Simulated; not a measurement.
Values are calculated unless marked as measured or tabulated.
All-electron atom: Lr16+ in [Hg] 5f7 (the NIST ground configuration). Level of theory: Dirac Kohn-Sham, PBEsol, spin-unpolarised, spherical densities, finite nucleus; open shells fill j = l - 1/2 first; Fermi nuclear charge, rms radius 5.95 fm (estimated from 0.836 A^(1/3) + 0.57 fm) (a radial shooting solver on a logarithmic mesh with Libxc functionals).

Radial electron density D(r) = 4 pi r^2 rho(r):

r (bohr),D(r) (e/bohr)
0.001967,88.17
0.002603,112.2
0.003444,136.8
0.004521,157.5
0.005981,170.5
0.007914,171.2
0.01047,160.6
0.01385,149.2
0.01819,152.2
0.02406,176.2
0.03184,202.0
0.04212,197.7
0.05529,172.3
0.07316,176.1
0.0968,203.6
0.1281,177.2
0.1695,135.1
0.2224,151.0
0.2943,133.5
0.3894,72.30
0.5152,55.72
0.6817,47.52
0.8948,24.95
1.184,7.533
1.567,1.072
2.073,0.04833
2.743,0.0004324

D(r) has 4 maxima, at r = 0.00696, 0.0356, 0.101, 0.243 bohr, and minima at 0.0154, 0.0623, 0.175 bohr, inside which lie 2.16, 10.73, 30.23 electrons.

Run time: the calculation behind this took 0.16 s of wall time on one thread (processor not recorded).
